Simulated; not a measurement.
Results of a calculation; reference values are marked as such.
All-electron atom: the manganese ion Mn3+ in [Ne] 3s2 3p5 3d4 4f1 (not the ground configuration).

Code: a radial shooting solver on a logarithmic mesh with Libxc functionals. Model: non-relativistic Kohn-Sham, TPSS, spin-polarised, spherical densities, point nucleus; open shells are filled with parallel spins first; meta-GGA in the generalised Kohn-Sham scheme.

Energy parts (hartree):
part                       energy
total                 -1145.87853
kinetic                1145.05860
electron-nucleus      -2682.48287
Hartree                 442.02752
exchange-correlation    -50.48178

Orbitals (lengths in bohr, moments of r in powers of bohr; <r^-3> diverges for s and p1/2):
1s up: occ. 1; eigenvalue (hartree) -236.8026
1s down: occ. 1; eigenvalue (hartree) -236.7849
2s up: occ. 1; eigenvalue (hartree) -29.05219
2s down: occ. 1; eigenvalue (hartree) -28.96244
2p up: occ. 3; eigenvalue (hartree) -25.14847; <r^-3> 404.2
2p down: occ. 3; eigenvalue (hartree) -25.06610; <r^-3> 405.5
3s up: occ. 1; eigenvalue (hartree) -5.07444
3s down: occ. 1; eigenvalue (hartree) -4.80232
3p up: occ. 3; eigenvalue (hartree) -3.93474; <r^-3> 53.20
3p down: occ. 2; eigenvalue (hartree) -3.66698; <r^-3> 51.86
3d up: occ. 4; eigenvalue (hartree) -2.09070; <r^-3> 5.457
3d down: occ. 0; eigenvalue (hartree) -1.84149; <r^-3> 5.213
4f up: occ. 1; eigenvalue (hartree) -0.44050; <r^-3> 0.03134

The highest occupied level is 4f up at -11.987 eV. The configuration is held as typed, so some empty levels lie below it. The spin density at the nucleus is -0.545 e/bohr^3 (1s -0.258, 2s -1.536, 3s 1.249), a Fermi contact field of -28.6 T. Virial ratio -V/T = 2.00072.

Run time: the calculation behind this took 0.18 s on one thread (processor not recorded).
